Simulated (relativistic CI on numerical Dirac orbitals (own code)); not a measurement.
Slater and spin-orbit integrals, Lr53+

Computed by Dirac-Coulomb-Breit CI, separate exchange-only KLI orbitals for each configuration, QED by a radiative potential, unscaled Slater integrals (own radial code, finite nucleus).

Slater integrals F^k, G^k are unscaled and averaged over j, outside the closed core [Ar] 3d10; ζ comes from projecting the Hamiltonian with its Breit term on Σ l·s of the shell.

- 4s2.4p6.4d10.4f4: F^2(4f,4f) = 417890, F^4(4f,4f) = 274450, F^6(4f,4f) = 201400, ζ(4f) = 63831 cm⁻¹; <r>(4f) = 0.2554, <r^2>(4f) = 0.07392 (bohr units).
- 4s2.4p6.4d10.4f3.5s: F^2(4f,4f) = 420260, F^4(4f,4f) = 276100, F^6(4f,4f) = 202640, ζ(4f) = 64681, G^3(4f,5s) = 55181 cm⁻¹; <r>(4f) = 0.2541, <r^2>(4f) = 0.07319, <r>(5s) = 0.4506, <r^2>(5s) = 0.2271 (bohr units).
- 4s2.4p5.4d10.4f5: ζ(4p) = 2.7155e+06, F^2(4f,4f) = 417330, F^4(4f,4f) = 274060, F^6(4f,4f) = 201100, F^2(4p,4f) = 371890, G^2(4p,4f) = 290700, G^4(4p,4f) = 214220, ζ(4f) = 63297 cm⁻¹; <r>(4p) = 0.2718, <r^2>(4p) = 0.0842, <r>(4f) = 0.2556, <r^2>(4f) = 0.0741 (bohr units).

Averages of the first 10 configurations, taken without configuration mixing, which lowers the lowest level and can move excited configurations by several eV; other configurations of the list can lie among them:

```
         Configuration  Parity  States  Average energy above the lowest level (eV)
      4s2.4p6.4d10.4f4    even    1001                                        74.7
   4s2.4p6.4d10.4f3.5s     odd     728                                       631.8
      4s2.4p5.4d10.4f5    even   12012                                      1047.2
  4s2.4p6.4d10.4f2.5s2    even      91                                      1207.0
       4s.4p6.4d10.4f5     odd    4004                                      1592.4
4s2.4p6.4d10.4f2.5s.5p     odd    1092                                      1432.4
   4s2.4p6.4d10.4f3.5d     odd    3640                                      1095.7
   4s2.4p6.4d9.4f3.5s2     odd    3640                                      1625.5
  4s2.4p6.4d10.4f2.5p2    even    1365                                      1667.3
   4s2.4p6.4d10.4f3.6s     odd     728                                      1524.5
```

The calculation behind this needed 2.2 s (wall time) on one thread (processor not recorded).
